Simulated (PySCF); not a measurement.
Order these species by their calculated properties.

Each SMILES stands for a single optimised conformer of the isolated species, non-relativistic unless stated; the electronic structure was computed with PySCF and density fitting.

The conformers computed, where there is a choice (atom-mapped SMILES and torsion angles):
- `[F:1][Si@H:2]([Cl:3])[C:4]1=[C:5]([Cl:6])[CH2:7][CH2:8]1`: F1–Si2–C4–C5 -173°
- `[CH3:1][NH:2][C:3]([CH3:4])=[O:5]`: C1–N2–C3–C4 180°
- `[CH3:1][CH2:2][CH2:3][SH:4]`: C1–C2–C3–S4 -179°, H–S4–C3–C2 -61°
- `[Cl:1][CH2:2][CH:3]=[C:4]1[CH2:5][CH2:6]1`: Cl1–C2–C3–C4 -109°
- `[CH2:1]=[CH:2][CH2:3][SiH2:4][F:5]`: C1–C2–C3–Si4 -108°, C2–C3–Si4–F5 -179°
- `[CH3:1][O:2][C:3](=[O:4])[O:5][CH3:6]`: C1–O2–C3–O4 0°, O2–C3–O5–C6 180°

Question: Rank by HOMO energy, highest first (CAM-B3LYP/def2-SVPD at GFN2-xTB geometries).
A. `F[Si@@H](C1=C(CC1)Cl)Cl`
B. `[SiH2]1C[C@@]1(Cl)[SiH3]`
C. `F[C@@H]1C[C@H]1[SiH3]`
D. `N#Cc1nccc(n1)C#N`
E. `C1OCOCO1`
F. `C1C[C@H](F)[SiH2]1`

Answer: B (-8.18 eV), A (-8.83 eV), F (-9.18 eV), C (-9.50 eV), E (-9.65 eV), D (-10.38 eV).

Question: By how much do the two ends of that ranking differ?

Answer: By 2.20 eV, between `[SiH3][C@]1(Cl)C[SiH2]1` and `N#Cc1ccnc(C#N)n1`.

Question: Rank by HOMO–LUMO gap, lowest first (CAM-B3LYP/def2-SVPD at GFN2-xTB geometries).
A. `CCCS` (C3H8S)
B. `F[Si@H](Cl)C1=C(Cl)CC1` (C4H5Cl2FSi)
C. `CNC(C)=O` (C3H7NO)
D. `N#Cc1ccnc(C#N)n1` (C6H2N4)
E. `C1OCOCO1` (C3H6O3)
F. `[SiH3][C@]1(Cl)C[SiH2]1` (C2H7ClSi2)

Answer: D (8.17 eV), F (8.74 eV), B (8.87 eV), A (9.13 eV), C (9.87 eV), E (11.00 eV).

Question: By how much do the two ends of that ranking differ?

Answer: By 2.83 eV, between `C1OCOCO1` and `N#Cc1ccnc(C#N)n1`.

Question: Rank by dipole moment, highest first (CAM-B3LYP/def2-SVPD at GFN2-xTB geometries).
A. `ClCC=C1CC1` (C5H7Cl)
B. `CNC(C)=O` (C3H7NO)
C. `c1(C#N)nccc(C#N)n1` (C6H2N4)
D. `CCCS` (C3H8S)
E. `F[C@@H]1C[C@H]1[SiH3]` (C3H7FSi)
F. `F[Si@H](Cl)C1=C(Cl)CC1` (C4H5Cl2FSi)

Answer: C (5.51 D), B (3.97 D), A (2.52 D), F (2.11 D), D (1.82 D), E (1.55 D).

Question: Give the two extremes of that set in atomic units.

Answer: `F[C@@H]1C[C@H]1[SiH3]`: 0.61 au; `N#Cc1ccnc(C#N)n1`: 2.17 au.

Question: Rank by lowest singlet excitation, highest first (TDDFT CAM-B3LYP/def2-SVPD at GFN2-xTB geometries).
A. `ClCC=C1CC1`
B. `[SiH3][C@]1(Cl)C[SiH2]1`
C. `CNC(C)=O`
D. `N#Cc1ccnc(C#N)n1`
E. `F[Si@H](Cl)C1=C(Cl)CC1`
F. `C1OCOCO1`
G. `F[C@H]1CC[SiH2]1`

Answer: F (8.05 eV), G (6.72 eV), A (6.49 eV), E (6.03 eV), C (5.90 eV), B (5.58 eV), D (4.25 eV).

Question: Give the two extremes of that set as wavelengths.

Answer: `N#Cc1ccnc(C#N)n1`: 292 nm; `C1OCOCO1`: 154 nm.

Question: Rank by electronic spatial extent ⟨r²⟩ about the centre of nuclear charge, highest first (CAM-B3LYP/def2-SVPD at GFN2-xTB geometries).
A. `ClCC=C1CC1` (C5H7Cl)
B. `C=CC[SiH2]F` (C3H7FSi)
C. `F[Si@H](Cl)C1=C(Cl)CC1` (C4H5Cl2FSi)
D. `N#CC1=NC(C#N)=NC=C1` (C6H2N4)
E. `[C@H]1(C[C@H]1[SiH3])F` (C3H7FSi)
F. `[SiH3][C@]1(Cl)C[SiH2]1` (C2H7ClSi2)
G. `C(C)CS` (C3H8S)
H. `F[C@H]1CC[SiH2]1` (C3H7FSi)

Answer: C (1802 bohr²), D (1414 bohr²), A (978 bohr²), F (899 bohr²), B (733 bohr²), E (646 bohr²), G (560 bohr²), H (530 bohr²).

Question: By how much do the two ends of that ranking differ?

Answer: By 1272 bohr², between `F[Si@H](Cl)C1=C(Cl)CC1` and `F[C@H]1CC[SiH2]1`.

Question: Rank by smallest rotational constant, lowest first (GFN2-xTB).
A. `[SiH2]1[C@@H](F)CC1` (C3H7FSi)
B. `CNC(C)=O` (C3H7NO)
C. `[SiH2](F)CC=C` (C3H7FSi)
D. `CCCS` (C3H8S)
E. `[SiH3][C@]1(Cl)C[SiH2]1` (C2H7ClSi2)
F. `F[Si@H](Cl)C1=C(Cl)CC1` (C4H5Cl2FSi)
G. `COC(=O)OC` (C3H6O3)
H. `N#Cc1ccnc(C#N)n1` (C6H2N4)

Answer: F (0.598 GHz), H (0.726 GHz), E (1.430 GHz), C (1.638 GHz), G (1.986 GHz), D (2.279 GHz), A (2.473 GHz), B (2.921 GHz).

Time and hardware: 11 timed runs behind this (inputs of 12 to 13 atoms) needed 16 s to 2.9 min of wall time each (median 28 s), on one thread of various Arm Neoverse and Intel Xeon processors (where recorded). Some hosts were shared with other jobs.
